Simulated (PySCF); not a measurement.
Species: pentalene `C1=CC2=CC=CC2=C1`, charge 0, multiplicity 1, gas phase. Level: ωB97X-D3(BJ)/def2-SVP // PBE-D3(BJ)/def2-SVP (PySCF).  1 Ha = 27.2114 eV.

```
state (all at the geometry of the parent)  total energy (Ha)
-----------------------------------------  -----------------
parent, N electrons                               -308.29658
N − 1 electrons                                   -308.01492
N + 1 electrons                                   -308.33305
```

The lowest singlet excitation (Tamm–Dancoff, same level and geometry) is 1.88 eV; the HOMO lies at -7.82 eV against the vacuum level. Excitations are Tamm–Dancoff values on a coarser integration grid. The basis has no diffuse functions, so Rydberg states are missing or too high.

Task: Work out the vertical ionisation energy, the vertical electron affinity and the fundamental gap. How much is the lowest singlet exciton bound, and how far is −ε(HOMO) from the ionisation energy?

Result: IE = E(N − 1) − E(N) = 0.28166 Ha = 7.66 eV. EA = E(N) − E(N + 1) = 0.03647 Ha = 0.99 eV. Both are measured against an electron at rest far away. Fundamental gap IE − EA = 6.67 eV. The basis has no diffuse functions, which puts the anion too high, so the affinity is too small and the gap too large. Exciton binding = fundamental gap − S1 = 6.67 − 1.88 = 4.79 eV for the lone molecule; screening in a film lowers it. IE − (−ε(HOMO)) = 7.66 − 7.82 = -0.16 eV, which is zero for the exact functional.
